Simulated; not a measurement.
Results of a calculation; reference values are marked as such.
Species: Cs III. Configuration: [Kr] 4d10 5s2 5p5.

Code: a radial shooting solver on a logarithmic mesh with Libxc functionals. Model: Dirac Kohn-Sham, PBE, spin-unpolarised, spherical densities, point nucleus; open shells fill j = l - 1/2 first.

Energy parts (eV):
part                      energy
total                 -211957.25
kinetic                225734.38
electron-nucleus      -514549.06
Hartree                 82087.12
exchange-correlation    -5229.68

Orbitals (lengths in bohr, moments of r in powers of bohr; <r^-3> diverges for s and p1/2; r(90%) holds 90 % of the orbital's charge):
orbital  occ.  eigenvalue (eV)      <r^4>  r(90%)  <r^-3>      <r^2>  small-component weight
1s1/2       2        -35789.00  2.245e-06  0.0470       -  0.0009249                4.12e-02
2s1/2       2        -5626.099  0.0003768   0.173       -    0.01477                8.86e-03
2p1/2       2        -5293.626  0.0002392   0.154       -    0.01089                8.90e-03
2p3/2       4        -4941.347  0.0002913   0.162    5924    0.01216                8.41e-03
3s1/2       2        -1183.105    0.01584   0.439       -     0.1021                2.66e-03
3p1/2       2        -1044.284    0.01496   0.434       -    0.09686                2.60e-03
3p3/2       4        -976.7706    0.01739   0.451    1162     0.1047                2.47e-03
3d3/2       4        -732.9711    0.01380   0.426   187.9    0.08709                2.35e-03
3d5/2       6        -718.6388    0.01446   0.431   172.7    0.08935                2.31e-03
4s1/2       2        -236.9185     0.4341   1.000       -     0.5447                7.89e-04
4p1/2       2        -187.1012     0.5265    1.05       -     0.5908                7.25e-04
4p3/2       4        -173.3236     0.6113    1.09   237.8     0.6365                6.83e-04
4d3/2       4         -92.3312      1.068    1.25   30.65     0.8012                5.42e-04
4d5/2       6         -90.0417      1.123    1.27   27.90     0.8211                5.31e-04
5s1/2       2         -42.5182      15.75    2.45       -      3.270                1.60e-04
5p1/2       2         -29.9559      27.24    2.82       -      4.232                1.25e-04
5p3/2       3         -28.1452      31.90    2.93   31.11      4.581                1.16e-04

The highest occupied level is 5p3/2 at -28.145 eV. For comparison, the ionisation energy in NIST's Atomic Spectra Database is 33.195 eV (semi-empirical). In exact Kohn-Sham theory the highest level is minus the ionisation energy, but local and semilocal functionals leave it too shallow, through self-interaction and a potential that decays too fast; potentials with the right tail come closer. The density falls to 0.001 e/bohr^3 at r = 3.80 bohr. Summed over all electrons, <r^2> = 43.50 bohr^2, which gives a Langevin (diamagnetic) susceptibility term of -34.5 x 10^-6 cm^3/mol.

Beside tabulated values, note that spin-unpolarised runs miss the spin-polarisation part of the exchange energy of open shells.

Run time: the calculation behind this took 0.1 s of wall time on one thread (processor not recorded).
